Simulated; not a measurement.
An input meant for the cluster RbBr2 (charge 0, quartet).

```yaml
crystal:
  periodic: [false, false, false]
  atoms:
    - {symbol: Rb, position_ang: [0.948954, -1.134455, -1.181971]}
    - {symbol: Br, position_ang: [-1.590458, 0.644502, -0.379167]}
    - {symbol: D, position_ang: [0.641504, 0.489963, 1.561139]}
basis:
  gaussian: {orbitals: STO-3G}
magnetization: {spin_polarized: true, initial_magnetization: 3}
hamiltonian: {xc: {name: wB97X-V}}
scf: {omitted_lower_state_checks: [starts]}
```

```sh
$ dft run in.yaml --threads 4 --pin off --events-out ev --progress --plain --max-ram 3916MiB
```

Q: Predict how the program answers.

A: The input was rejected before any iteration. An element symbol is wrong.
```
Error: YAML parse error: error: line 6 column 16: `D` is not an element symbol (H … Og, case-exact)
 --> <input>:6:16
4 |     - {symbol: Rb, position_ang: [0.948954, -1.134455, -1.181971]}
5 |     - {symbol: Br, position_ang: [-1.590458, 0.644502, -0.379167]}
6 |     - {symbol: D, position_ang: [0.641504, 0.489963, 1.561139]}
7 | basis:
8 |   gaussian: {orbitals: STO-3G}
```

The run behind this (3 atoms in its input) lasted 0.05 s of wall time on 4 threads of AMD EPYC 9R45. The host was shared, and the program was a development build.
